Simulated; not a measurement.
Born–Oppenheimer molecular dynamics of Cl$_{2}$H$_{2}$OSn (6 atoms, charge 0, multiplicity 1). It starts from a relaxed structure.

Level of theory: RKS PBE/def2-SVP.

* ensemble: NVT, Nosé–Hoover chain
* time step: 1 fs
* steps asked: 250
* set temperature: 1500 K
* thermostat: time constant 100 fs, chain length 3 (defaults)
* seed: 454825

Frames 1 fs apart, positions in Å, forces in eV/Å.

Velocities at 180 fs (Å/ps):

```
Sn 0.56 -1.41 0.40
Cl -2.17 -0.32 2.11
O -2.15 -3.42 -1.60
H -5.47 74.65 -69.33
Cl 0.46 4.71 -1.38
H 33.93 -8.39 21.18
```

```xyz
6
Properties=species:S:1:pos:R:3:forces:R:3 time_fs=180 energy_less_start_eV=0.783 T=1400
Sn -0.106 -0.264 -0.022 -0.70 0.82 1.26
Cl -0.022 -0.113 2.326 0.24 -0.12 0.17
O 1.509 -0.224 -1.031 2.66 2.60 -2.72
H 1.605 0.775 -1.505 -0.59 -3.51 1.94
Cl -0.527 1.911 -0.689 -0.74 1.22 -0.26
H -1.274 -1.358 -0.320 -0.88 -1.03 -0.39
6
Properties=species:S:1:pos:R:3:forces:R:3 time_fs=181 energy_less_start_eV=1.166 T=698
Sn -0.105 -0.266 -0.021 -0.47 1.12 1.28
Cl -0.024 -0.114 2.328 0.24 -0.10 0.16
O 1.508 -0.226 -1.033 2.74 3.41 -3.26
H 1.597 0.833 -1.565 -0.68 -4.33 2.51
Cl -0.527 1.916 -0.690 -0.73 1.14 -0.25
H -1.244 -1.371 -0.301 -1.11 -1.24 -0.44
6
Properties=species:S:1:pos:R:3:forces:R:3 time_fs=182 energy_less_start_eV=1.302 T=442
Sn -0.105 -0.267 -0.021 -0.43 1.20 1.23
Cl -0.026 -0.114 2.330 0.24 -0.09 0.14
O 1.508 -0.227 -1.037 2.63 3.55 -3.39
H 1.582 0.850 -1.601 -0.63 -4.47 2.69
Cl -0.527 1.921 -0.691 -0.71 1.03 -0.23
H -1.225 -1.396 -0.286 -1.10 -1.22 -0.44
6
Properties=species:S:1:pos:R:3:forces:R:3 time_fs=183 energy_less_start_eV=1.139 T=753
Sn -0.104 -0.268 -0.020 -0.57 1.04 1.12
Cl -0.029 -0.114 2.333 0.25 -0.08 0.11
O 1.510 -0.226 -1.044 2.39 3.41 -3.31
H 1.561 0.824 -1.612 -0.50 -4.29 2.67
Cl -0.527 1.927 -0.693 -0.70 0.91 -0.20
H -1.216 -1.433 -0.275 -0.86 -0.98 -0.39
6
Properties=species:S:1:pos:R:3:forces:R:3 time_fs=184 energy_less_start_eV=0.743 T=1495
Sn -0.104 -0.269 -0.019 -0.80 0.72 0.97
Cl -0.030 -0.115 2.335 0.25 -0.07 0.08
O 1.513 -0.222 -1.052 2.01 2.68 -2.83
H 1.535 0.756 -1.597 -0.29 -3.50 2.26
Cl -0.527 1.933 -0.695 -0.69 0.76 -0.16
H -1.216 -1.480 -0.267 -0.49 -0.59 -0.31
6
Properties=species:S:1:pos:R:3:forces:R:3 time_fs=185 energy_less_start_eV=0.380 T=2115
Sn -0.103 -0.270 -0.019 -1.02 0.34 0.81
Cl -0.032 -0.115 2.337 0.25 -0.07 0.04
O 1.518 -0.217 -1.062 1.58 0.10 -1.20
H 1.507 0.655 -1.560 -0.06 -0.83 0.71
Cl -0.528 1.938 -0.696 -0.66 0.59 -0.12
H -1.220 -1.532 -0.263 -0.09 -0.14 -0.23
6
Properties=species:S:1:pos:R:3:forces:R:3 time_fs=186 energy_less_start_eV=0.669 T=1550
Sn -0.103 -0.271 -0.018 -1.18 -0.02 0.66
Cl -0.034 -0.116 2.340 0.26 -0.07 -0.01
O 1.523 -0.211 -1.073 1.54 -6.61 2.96
H 1.477 0.546 -1.517 -0.25 6.00 -3.37
Cl -0.528 1.945 -0.698 -0.62 0.42 -0.08
H -1.225 -1.586 -0.261 0.25 0.28 -0.17
6
Properties=species:S:1:pos:R:3:forces:R:3 time_fs=187 energy_less_start_eV=1.209 T=798
Sn -0.103 -0.273 -0.017 -1.27 -0.32 0.55
Cl -0.036 -0.116 2.342 0.25 -0.07 -0.04
O 1.530 -0.210 -1.083 2.16 -11.60 6.25
H 1.446 0.494 -1.505 -1.05 11.09 -6.59
Cl -0.529 1.951 -0.700 -0.58 0.27 -0.06
H -1.228 -1.637 -0.261 0.49 0.63 -0.11
6
Properties=species:S:1:pos:R:3:forces:R:3 time_fs=188 energy_less_start_eV=0.560 T=1751
Sn -0.103 -0.274 -0.016 -1.28 -0.54 0.44
Cl -0.038 -0.117 2.344 0.24 -0.06 -0.06
O 1.538 -0.216 -1.088 1.38 -4.43 2.09
H 1.404 0.548 -1.557 -0.41 3.96 -2.37
Cl -0.530 1.957 -0.701 -0.56 0.19 -0.04
H -1.226 -1.682 -0.261 0.63 0.87 -0.07
6
Properties=species:S:1:pos:R:3:forces:R:3 time_fs=189 energy_less_start_eV=0.478 T=1996
Sn -0.103 -0.275 -0.015 -1.17 -0.67 0.31
Cl -0.039 -0.117 2.346 0.22 -0.05 -0.07
O 1.546 -0.224 -1.092 0.25 1.14 -1.28
H 1.358 0.640 -1.631 0.55 -1.59 1.11
Cl -0.531 1.964 -0.703 -0.55 0.14 -0.04
H -1.218 -1.719 -0.263 0.69 1.04 -0.03
6
Properties=species:S:1:pos:R:3:forces:R:3 time_fs=190 energy_less_start_eV=0.858 T=1339
Sn -0.103 -0.276 -0.014 -0.97 -0.72 0.16
Cl -0.041 -0.117 2.349 0.21 -0.03 -0.08
O 1.555 -0.232 -1.097 -0.40 3.01 -2.37
H 1.317 0.717 -1.695 0.99 -3.45 2.36
Cl -0.532 1.970 -0.705 -0.52 0.08 -0.05
H -1.203 -1.746 -0.264 0.69 1.12 -0.01
6
Properties=species:S:1:pos:R:3:forces:R:3 time_fs=191 energy_less_start_eV=1.174 T=752
Sn -0.103 -0.277 -0.013 -0.71 -0.69 0.02
Cl -0.042 -0.118 2.351 0.20 -0.03 -0.10
O 1.564 -0.237 -1.104 -0.80 3.50 -2.57
H 1.286 0.761 -1.737 1.17 -3.92 2.71
Cl -0.534 1.977 -0.707 -0.49 0.00 -0.05
H -1.182 -1.762 -0.266 0.64 1.14 -0.01
```

Of the whole run (250 fs, mean temperature of the second half 1378 K): The conserved energy wandered by up to 27.1 meV per atom (net 16.6 meV per atom), which is poor conservation. A run of 0.25 ps of so small a system gives no equilibrium averages.

The run took 5.3 min on 2 threads of Arm Neoverse V1 (shared host), peak memory 0.13 GiB.
